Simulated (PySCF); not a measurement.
C4H2BrCl, SMILES C#C/C=C(/Cl)Br. Heavy atoms are numbered as in [CH:1]#[C:2]/[CH:3]=[C:4](/[Cl:5])[Br:6]. Hydrogens are named by the atom that carries them.

Coordinates come from a B3LYP-D3(BJ)/def2-SVP optimisation. The structure was generated by enumeration; whether it is a known compound was not checked.

Calculation: M06-2X/def2-TZVP in PySCF.

ESP charges are fitted to the potential on shells at 1.4 to 2.0 van der Waals radii. Atomic charges (e), one atom of each kind:

```tsv
atom	ESP fit	IAO	Löwdin	meta-Löwdin	Mulliken
C1 (CH)	-0.42	-0.20	-0.06	-0.18	-0.07
C2	-0.02	-0.03	?	-0.04	-0.08
C3 (CH)	0.16	-0.18	?	-0.14	-0.28
C4	-0.25	-0.08	-0.72	-0.02	0.08
Cl5	0.02	0.02	0.41	0.00	-0.03
Br6	0.08	0.08	?	0.03	-0.01
H on C1	0.33	0.21	0.13	0.18	0.22
H on C3	0.11	0.19	?	0.16	0.17
```

Problem. What belongs in the gaps? (The exact figures need the calculation; the answer reports its results.)

Solution. 
- C2, Löwdin: -0.12
- C3 (CH), Löwdin: -0.20
- Br6, Löwdin: 0.39
- H on C3, Löwdin: 0.17

Computed Mayer and Wiberg (Löwdin basis) orders of the bonds:
```csv
bond,Mayer,Wiberg
C1–C2,2.88,2.89
C2–C3,1.26,1.35
C3–C4,1.82,1.95
C4–Cl5,1.13,1.72
C4–Br6,1.15,1.64
```
